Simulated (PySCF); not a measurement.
Species: CH₁₅N₂OPSi₄.
Structure used (PBE0-D3(BJ)/def2-SVP), in Å, numbered top down from 1:
```xyz
24
CH15N2OPSi4 angstrom
C     -0.3652   -2.8086    0.7317
N     -0.4749   -1.8335   -0.3268
Si    -0.6806   -0.1437   -0.0833
P     -2.2348    0.5475    1.4066
O     -1.1299    0.4340   -1.5718
Si    -0.9333    1.8231   -2.4661
N      0.8578    0.4972    0.4255
Si     2.2581   -0.3944   -0.1744
Si     0.9805    1.9865    1.3484
H      0.2578   -3.6642    0.4240
H      0.1317   -2.3578    1.6050
H     -1.3400   -3.2033    1.0762
H     -0.8353   -2.1960   -1.2034
H     -3.2391   -0.2980    0.8436
H     -1.8349   -0.4086    2.3910
H     -1.4066    1.5441   -3.8509
H      0.5048    2.2264   -2.4993
H     -1.7383    2.9342   -1.8767
H      2.4613   -1.6902    0.5403
H      3.4614    0.4580    0.0677
H      2.1502   -0.6556   -1.6401
H      0.4598    1.8118    2.7394
H      2.4149    2.3897    1.4178
H      0.1937    3.0779    0.6952
```

Computed at PBE0/pcSseg-1 (PySCF, non-relativistic), with Q(14N) = 0.02044 b, Q(17O) = −0.0256 b: N2, 14N (I = 1): χzz = -4.812 MHz, η = 0.387; O5, 17O (I = 5/2): χzz = -6.437 MHz, η = 0.288; N7, 14N (I = 1): χzz = -2.593 MHz, η = 0.250.

(1) Where would the pure quadrupole (NQR) lines of 14N at N2 fall for the rigid, isolated species?

(2) Where would the pure quadrupole (NQR) lines of 17O at O5 fall for the rigid, isolated species?

(3) Where would the pure quadrupole (NQR) lines of 14N at N7 fall for the rigid, isolated species?

## Answers

(1) From ν± = (3/4)|χ|(1 ± η/3) and ν0 = |χ|η/2: ν+ 4.075 MHz, ν− 3.143 MHz, ν0 0.931 MHz (silicon-bound nitrogen).

(2) From the eigenvalues of H = χ/[4I(2I − 1)] × [3Iz² − I(I + 1) + η(Ix² − Iy²)], steps between neighbouring levels, labelled as for η = 0: ±1/2↔±3/2 1.049 MHz, ±3/2↔±5/2 1.901 MHz (siloxane oxygen).

(3) From ν± = (3/4)|χ|(1 ± η/3) and ν0 = |χ|η/2: ν+ 2.106 MHz, ν− 1.783 MHz, ν0 0.324 MHz (nitrogen bridging silicon atoms).

In a crystal, neighbours and librations shift these lines. A larger basis could move these couplings by a tenth or more.

These values come from a run that also computed NMR shieldings. Hardware: one thread, Intel Xeon Platinum 8488C (x86_64), shared host with 192 logical CPUs at a one-minute load of 119. Cost: 2.1 min wall (grids of density and orbitals included), 1.4 GiB resident at most.

One conformer stands for the species.
